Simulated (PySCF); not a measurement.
**How methods differ on the ionisation energy of Fm⁺**

Fm⁺ [Rn] 5f12 7s1 (high-spin determinant) → Fm²⁺ [Rn] 5f12 (high-spin determinant), as a difference of total energies. Calculation: PySCF 2.14, in cc-pVDZ-X2C (9s8p6d4f1g, 100 functions); scalar relativity by spin-free X2C-1e. Correlated levels: valence: [Xe] 4f14 5d10 frozen. The calculations carry no spin-orbit coupling.

```json
{"method": "UHF", "ionisation energy (eV)": "11.515"}
{"method": "MP2 (valence)", "ionisation energy (eV)": "12.487"}
{"method": "SCS-MP2 (valence)", "ionisation energy (eV)": "12.280"}
{"method": "CCSD (valence)", "ionisation energy (eV)": "12.240"}
{"method": "CCSD(T) (valence)", "ionisation energy (eV)": "12.322"}
```

Q: How much does correlation contribute at CCSD(T) (valence)?

A: 12.322 − (11.515) = 0.807 eV, measured against UHF.

Errors of the correlated levels include the incompleteness of this basis and the frozen core.

One determinant can mix LS terms or lose the atom's symmetry, so its energy needn't be that of a pure term.

For comparison: 12.4 ± 0.4 eV (semi-empirical (NIST evaluation); NIST Atomic Spectra Database, ionization energies).
